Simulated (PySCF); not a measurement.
trans-dichloroethylene cation (C2H2Cl2), SMILES Cl/C=C/Cl (connectivity only; charge and spin as stated), charge +1, multiplicity 2.

Coordinates come from a PBE0-D3(BJ)/def2-SVP optimisation. The spin state was assumed, not searched.

Method: TDA-B3LYP/def2-SVPD (PySCF).

Vertical excitations. Gas-phase values at a fixed geometry.

| state | energy (eV) | λ (nm) | f | main pairs |
|---|---|---|---|---|
| root 1 | 2.14 | 580 | 0.000 | β HOMO→LUMO 99 % |
| root 2 | 2.42 | 512 | 0.000 | β HOMO−1→LUMO 99 % |
| root 3 | 3.68 | 337 | 0.084 | α HOMO→LUMO 16 %, β HOMO−2→LUMO 81 % |
| root 4 | 4.74 | 262 | 0.000 | α HOMO−3→LUMO 8 %, β HOMO−3→LUMO 90 % |
| root 5 | 5.01 | 247 | 0.423 | α HOMO→LUMO 77 %, β HOMO−2→LUMO 14 % |
| root 6 | 5.08 | 244 | 0.000 | β HOMO−4→LUMO 98 % |
| root 7 | 5.61 | 221 | 0.000 | α HOMO−1→LUMO 98 % |
| root 8 | 5.94 | 209 | 0.000 | α HOMO−2→LUMO 98 % |
| root 9 | 6.54 | 190 | 0.000 | β HOMO→LUMO+1 97 % |
| root 10 | 6.65 | 187 | 0.002 | β HOMO−5→LUMO 88 % |
Unrestricted roots are not spin-pure.
